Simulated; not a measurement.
Reactions of `O[SiH](O)[SiH](Cl)Cl`.

Program: an electronic-structure code. Geometries: PBE0-D4/def2-TZVP. ΔE: electronic, gas phase. CCSD(T)/CBS adds triple-zeta CCSD(T) − MP2 to the extrapolated MP2 energy (def2 sets, frozen cores). This one scheme is used for every species, atoms too. Open shells (•) are unrestricted, without spin–orbit coupling. Spin–orbit coupling would lower the free atoms: a little for Cl, O, Si. Bonds to Ge are less sure, by a few kJ/mol each and by 10 to 20 or more in all where they break to atoms, as the def2 sets lack core-valence functions. Scalar relativity is left out up to krypton. Each species was taken in one conformer, which may not be the lowest.

Q: Order these by ΔE at CCSD(T)/CBS, lowest first. (Estimate.)
A. `O[SiH](O)[SiH](Cl)Cl` + `O[SiH2]N[SiH](O)Cl` → `O[SiH](Cl)[SiH](Cl)Cl` + `O[SiH2]N[SiH](O)O`
B. `O[SiH](O)[SiH](Cl)Cl` + `O[SiH3]` → `[SiH3]O[SiH](Cl)Cl` + `O[SiH2]O`
C. `O[SiH](O)[SiH](Cl)Cl` + `C[SiH2]Cl` → `O[SiH](O)C[SiH2]Cl` + `Cl[SiH2]Cl`
D. `O[SiH](O)[SiH](Cl)Cl` → 2 Cl• + 4 H• + 2 O• + 2 Si•
E. `O[SiH](O)[SiH](Cl)Cl` + `COC[SiH2]F` → `CO[SiH](Cl)Cl` + `O[SiH](O)C[SiH2]F`
F. `O[SiH](O)[SiH](Cl)Cl` + `[OH][GeH2][OH]` → `[OH][GeH2][O][SiH](O)O` + `Cl[SiH2]Cl`
G. `O[SiH](O)[SiH](Cl)Cl` + `[OH][GeH3]` → `O[SiH](O)[O][GeH3]` + `Cl[SiH2]Cl`
H. `O[SiH](O)[SiH](Cl)Cl` + `O[SiH2]S` → `O[SiH2]S[SiH](O)O` + `Cl[SiH2]Cl`

A: E (-2.69 eV), F (-1.63 eV), G (-1.54 eV), B (-1.45 eV), H (-0.92 eV), C (-0.34 eV), A (-0.11 eV), D (+36.89 eV).

Largest T1 diagnostic: 0.012, for `[OH][GeH2][O][SiH](O)O`.

Wall-clock times of runs on species here (5 to 13 atoms): PBE0-D4/def2-TZVP vibrational analysis (9 runs), 11 s to 2.3 min each on 2 to 4 threads; PBE0-D4/def2-TZVP relaxation (19 runs), 2.2 to 77 s each on 2 to 4 threads, plus one NVIDIA H100 GPU for 9 of the runs. They ran on various AMD EPYC, Arm Neoverse and Intel Xeon processors (where recorded). Some hosts and some GPUs were shared, so the times are rough. The program was a development build.
